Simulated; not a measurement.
Results of a calculation; reference values are marked as such.
Fr10+, 77 electrons, occupied as [Kr] 4d10 4f14 5s2 5p5 5d10 (not the ground configuration). Level of theory: scalar-relativistic Kohn-Sham, r2SCAN, spin-polarised, spherical densities, finite nucleus; open shells are filled with parallel spins first (spin-orbit coupling, left out, can overturn this in heavy ions); meta-GGA in the generalised Kohn-Sham scheme; Fermi nuclear charge, rms radius 5.6951 fm (a radial shooting solver on a logarithmic mesh with Libxc functionals).

Unscreened Slater integrals over Kohn-Sham orbitals (hartree). They are taken over the spin-up orbitals.

integral     value
F0(5d,5d)  0.92245
F2(5d,5d)  0.49375
F4(5d,5d)  0.33711
F0(5d,5p)  0.98894
F2(5d,5p)  0.52021
G1(5d,5p)  0.64691
G3(5d,5p)  0.40890
F0(5d,5s)   1.0287
G2(5d,5s)  0.45534
F0(5p,5p)   1.0775
F2(5p,5p)  0.58471
F0(5p,5s)   1.1336
G1(5p,5s)  0.75953
F0(5s,5s)   1.2036

Derived for the open shells (J is the average intra-shell exchange parameter used in DFT+U). 5p: J = F2/5 = 0.1169 hartree.

Time and hardware: the run behind this took 0.24 s (wall time) on one thread (processor not recorded).
